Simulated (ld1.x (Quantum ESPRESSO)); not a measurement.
# LDA (PZ) RRKJ dataset for Md, scalar-relativistic all-electron reference.

```
Element                 : mendelevium (Md)
Generator               : ld1.x (Quantum ESPRESSO) 7.5
Type                    : norm-conserving RRKJ (Kleinman–Bylander form)
Functional              : LDA (PZ)
Relativity              : scalar-relativistic
Frozen core             : [Xe] 4f14 5d10
Valence charge          : 23
Reference configuration : 5f13 6s2 6p6 6d0 7s1 7p0 (charge +1)
Partial waves           : 6s (bound): rc 1.15 bohr; 6p (bound): rc 2.55 bohr; 6d (bound, empty): rc 3.50 bohr; 5f (bound): rc 1.35 bohr
Local potential         : all-electron potential smoothed inside 2.05 bohr (lloc = -1)
Core correction         : Bessel-smoothed model core, default radius (core density twice the valence density)
```

Occupied shells without a wave of their own: 7s. They enter only through the test configuration that unscreens the potential, and ld1.x also counts them in the model core charge.

All-electron outer shells of the reference configuration (LDA (PZ), scalar-relativistic, ld1.x):

| shell | level (eV) | outermost node (bohr) | outermost maximum (bohr) |
| --- | --- | --- | --- |
| 5p | -299.13 | 0.35 | 0.60 |
| 5d | -148.51 | 0.37 | 0.67 |
| 6s | -69.36 | 0.65 | 1.12 |
| 6p | -32.52 | 0.75 | 1.38 |
| 5f | -12.56 | 0.36 | 0.81 |
| 7s | -10.01 | 1.47 | 2.96 |
| 6d | -6.42 | 0.89 | 2.22 |
| 7p | -5.27 | 1.93 | 4.20 |

(1) Does the generator finish with these settings?

Answers

(1) No. ld1.x (Quantum ESPRESSO) 7.5 stopped with "compute_chi: n is too large": the Bessel-function wave could not be built (negative determinant in compute_phi), and the routine for χ then failed on it.

The run behind this lasted 0.16 s of wall time on one thread (processor not recorded).
